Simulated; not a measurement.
Computed with an electronic-structure code on PBE0-D4/def2-TZVP structures; ΔE is electronic, products minus reactants. CCSD(T)/CBS is the MP2 limit (def2-TZVPP, def2-QZVPP) plus CCSD(T) − MP2 in def2-TZVPP, frozen cores. This one scheme is used for every species. Functionals use def2-TZVPP. One conformer a species, not always the lowest.

Reaction (redistribution): `CC[SiH2]F` + `CB[SiH](O)[SiH3]` → `CB[SiH2]CC` + `O[SiH](F)[SiH3]`

`CC[SiH2]F`:

```xyz
11

C     0.074   -1.335   -0.480
C    -0.082   -0.306    0.638
Si   -0.055    1.457    0.050
F     1.344    1.751   -0.682
H     1.024   -1.209   -1.005
H     0.046   -2.356   -0.091
H    -0.724   -1.243   -1.221
H    -1.030   -0.455    1.170
H     0.705   -0.429    1.389
H    -1.128    1.710   -0.947
H    -0.174    2.414    1.180
```

`CB[SiH](O)[SiH3]`:

```xyz
14

C     2.002   -0.878    0.420
B     0.963   -0.625   -0.708
Si   -0.317    0.913   -0.630
O    -1.088    1.327   -2.042
Si   -1.854    0.295    1.055
H     1.902   -0.268    1.320
H     2.083   -1.934    0.698
H     2.977   -0.631   -0.032
H     0.915   -1.409   -1.619
H     0.342    2.164   -0.158
H    -1.354    0.604   -2.612
H    -2.554   -0.972    0.698
H    -2.886    1.345    1.270
H    -1.132    0.069    2.339
```

`CB[SiH2]CC`:

Cartesian coordinates in Å:
```
C 1.292 -1.515 1.109
B -0.259 -1.431 1.063
Si -1.318 -0.401 -0.315
C -0.313 0.866 -1.284
C 0.200 2.009 -0.412
H 1.698 -1.593 2.122
H 1.518 -2.489 0.641
H 1.841 -0.759 0.546
H -0.873 -2.101 1.850
H -1.903 -1.410 -1.254
H -2.473 0.291 0.336
H -0.931 1.258 -2.098
H 0.524 0.347 -1.763
H 0.791 2.726 -0.988
H -0.626 2.559 0.046
H 0.833 1.643 0.401
```

`O[SiH](F)[SiH3]`:

Cartesian coordinates in Å:
```
O -0.053 -0.601 -1.816
Si 0.714 0.067 -0.534
F 1.167 1.565 -0.881
Si -0.823 0.113 1.229
H 0.460 -0.839 -2.590
H 1.979 -0.662 -0.244
H -0.208 0.779 2.408
H -1.191 -1.278 1.601
H -2.045 0.857 0.827
```

```
             level  ΔE (kJ/mol)
            PBE-D4         -5.7
               PBE         -5.4
     HF/def2-TZVPP        -10.8
SCS-MP2/def2-TZVPP         -9.3
SCS-MP2/def2-QZVPP         -9.4
      HF/CBS(def2)        -11.0
     MP2/CBS(def2)         -9.0
    CCSD/CBS(def2)        -10.4
```

Question: What does CCSD(T)/CBS give? (Best estimate.)

Answer: Computed: -9.9 kJ/mol. The listed levels differ from it by 4.2, 4.5, -0.9, 0.6, 0.5, -1.1, 0.9, -0.5 kJ/mol.

Largest T1 diagnostic among the species: 0.013.

CCSD(T)/CBS has its own doubt, a few kJ/mol and more with outer-core shells, so smaller differences from it don't rank the levels.

Wall-clock times of runs on species here (9 to 16 atoms): PBE-D4/def2-TZVPP single point (4 runs), 2.8 to 3.7 s each on 2 to 4 threads; PBE0-D4/def2-TZVPP single point (4 runs), 3 to 4.4 s each on 2 to 4 threads; MP2/def2-QZVPP single point (3 runs), 29 to 41 s each on 2 to 4 threads; CCSD(T)/def2-QZVPP single point, 43 s on one NVIDIA H100 GPU, with 2 threads; PBE0-D4/def2-TZVP vibrational analysis (2 runs), 1.7 to 5 min each on 2 threads, plus one NVIDIA H100 GPU for one of the runs; CCSD(T)/def2-TZVPP single point (4 runs), 7.5 s to 13 min each on 2 to 4 threads, plus one NVIDIA H100 GPU for one of the runs. They ran on various AMD EPYC, Arm Neoverse and Intel Xeon processors (where recorded). Some hosts and some GPUs were shared, so the times are rough. The program was a development build.
